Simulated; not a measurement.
`[CH3][Y]([NH2])[F]` + `C[N](C)[Ga]([Br])[Br]` → `C[N](C)[Y]([NH2])[F]` + `[CH3][Ga]([Br])[Br]`  (redistribution)

Calculated with an electronic-structure code (gas phase, PBE0-D4/def2-TZVP geometries, no zero-point term in ΔE). CBS: MP2 limit from def2 TZ/QZ plus the TZ coupled-cluster correction, frozen cores. DFT in def2-TZVPP. Elements past krypton have def2 core potentials. For Br, Ga, Y outer-core shells are correlated without core-valence functions, which leaves a few kJ/mol of doubt a bond. Scalar relativity is left out up to krypton. Each species was taken in one conformer, which may not be the lowest.

```json
{"level": "B2PLYP", "ΔE (kJ/mol)": "-78.1"}
{"level": "HF/def2-TZVPP", "ΔE (kJ/mol)": "-72.6"}
```

(1) What does CCSD(T)/CBS give? (Estimate.)

Largest T1 diagnostic among the species: 0.013.

Answers

(1) Computed: -71.5 kJ/mol. The listed levels differ from it by -6.6, -1.1 kJ/mol.

The D4 term adds +5.3 kJ/mol with B3LYP and +2.9 kJ/mol with PBE0; it sums over pairs of atoms, weighted by their polarisabilities, and B3LYP, whose exchange is more repulsive, gets the larger term.

B3LYP here is the variant with VWN-RPA as its local correlation; programs differ in this.

CCSD(T)/CBS has its own doubt, a few kJ/mol and more with outer-core shells, so smaller differences from it don't rank the levels.

Wall times of runs on species here: PBE0-D4/def2-TZVP vibrational analysis (3 runs), 75 s to 3.1 min each. They ran on 2 to 4 threads of AMD EPYC 7R13 or Arm Neoverse V1 (where recorded), plus one NVIDIA H100 GPU for one of the runs. Some shared hosts and GPUs; development build.
